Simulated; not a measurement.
Reactions of AlGeH7Si, SMILES `[AlH2][SiH2][GeH3]`.

Computed with an electronic-structure code on PBE0-D4/def2-TZVP structures; ΔE is electronic, products minus reactants. CCSD(T)/CBS is the MP2 limit (def2-TZVPP, def2-QZVPP) plus CCSD(T) − MP2 in def2-TZVPP, frozen cores. This one scheme is used for every species. Double bonds are as drawn, so ΔE can hold a change between cis and trans. Functionals use def2-TZVPP. For Ge outer-core shells are correlated without core-valence functions, which leaves a few kJ/mol of doubt a bond. Scalar relativity is left out up to krypton. One conformer a species, not always the lowest. Close contacts that the SMILES don't draw, and that count in the energies: Cl···Al 2.53 Å in `[AlH2][CH2]C(Cl)Cl`.

| reaction | PBE0-D4 (eV) | CCSD(T)/CBS(def2) (eV) |
| --- | --- | --- |
| `[AlH2][SiH2][GeH3]` + `F[C@H]1C[C@@H]1[GeH3]` → `[GeH3][SiH2][GeH3]` + `F[C@H]1C[C@@H]1[AlH2]` | -0.28 | -0.28 |
| `[AlH2][SiH2][GeH3]` + H₂ → GeH₄ + `[AlH2][SiH3]` | 0.12 | 0.09 |
| `[AlH2][SiH2][GeH3]` + `F/C=C\S` → `F/C=C/[S][AlH2]` + `[SiH3][GeH3]` | -0.93 | -0.97 |
| `[AlH2][SiH2][GeH3]` + `CC=N` → `C/C=[N]\[GeH3]` + `[AlH2][SiH3]` | 0.47 | 0.37 |
| `[AlH2][SiH2][GeH3]` + `[SiH3]CC(Cl)Cl` → `[SiH3][SiH2][GeH3]` + `[AlH2][CH2]C(Cl)Cl` | -0.24 | -0.19 |
| `[AlH2][SiH2][GeH3]` → `[SiH3][AlH][GeH3]` | -0.06 | -0.07 |
| `[AlH2][SiH2][GeH3]` + `C[S][AlH][Cl]` → `C[S][AlH][GeH3]` + `[AlH2][SiH2]Cl` | 0.74 | 0.75 |
| `[AlH2][SiH2][GeH3]` + H₂O → `O[SiH2][AlH2]` + GeH₄ | -0.34 | -0.43 |
| `[AlH2][SiH2][GeH3]` + CH₃NH₂ → `C[NH][GeH3]` + `[AlH2][SiH3]` | 0.41 | 0.30 |
| `[AlH2][SiH2][GeH3]` + `O=C=N[SiH2]O` → `O=C=[N][AlH2]` + `O[SiH2][SiH2][GeH3]` | -0.32 | -0.33 |

Largest T1 diagnostic: 0.016, for `O=C=[N][AlH2]`.

Wall times of runs on species here (2 to 12 atoms): CCSD(T)/def2-QZVPP single point (4 runs), 0.15 to 33 s each on 2 threads, plus one NVIDIA H100 GPU for one of the runs; CCSD(T)/def2-TZVPP single point (26 runs), 0.1 s to 5.5 min each on 2 to 4 threads, plus one NVIDIA H100 GPU for one of the runs. They ran on various AMD EPYC, Arm Neoverse and Intel Xeon processors (where recorded). Some hosts and some GPUs were shared with other jobs. The program was a development build.
